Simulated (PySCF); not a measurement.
Protons, H atoms and electrons added to or taken from C=N. All species are isolated molecules in the gas phase. Strings in code marks are SMILES.

All values below come from B3LYP-D3(BJ)/def2-TZVPD (PySCF). 

```csv
species,HOMO (eV)
neutral parent (`C=N`),…
proton removed from C1 (`[H]/[C-]=N\[H]`),1.63
proton removed from N2 (`C=[N-]`),1.85
```

### Question
Complete the blanks.

### Answer

- neutral parent (`C=N`), HOMO (eV): -7.59
